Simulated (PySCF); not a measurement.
**Bk(85+): ionisation energy**

Bk(85+) [Ne] 3s2 → Bk(86+) [Ne] 3s1 [3s1/2^1, M_J = 1/2], as a difference of total energies. All numbers are calculated (PySCF 2.14, the two-component X2C-1e Hamiltonian, in an even-tempered Gaussian basis (17 s from 37 bohr⁻², ratio 2.4; 15 p from 48 bohr⁻², ratio 2.4; 4 d from 150 bohr⁻², ratio 2.6; 4 f from 230 bohr⁻², ratio 2.6)). Correlated levels: 1s2 frozen; the 50 highest virtual spinors dropped. "Screened" scales the spin-orbit matrix elements by Boettger's factors to mimic the two-electron term; Breit and QED terms are absent.

```csv
method,ionisation energy (eV)
GHF (spin-free),13738.3
GMP2 (spin-free),13741.2
GHF (screened spin-orbit),13734.5
GMP2 (screened spin-orbit),13738.6
```

How much does correlation contribute at GMP2 (screened spin-orbit)?

13738.6 − (13734.5) = 4.1 eV, measured against GHF (screened spin-orbit).

Breit and QED terms and the two-electron picture change are absent.

For comparison: 13720 ± 220 eV (theoretical estimate listed by NIST; NIST Atomic Spectra Database, ionization energies).
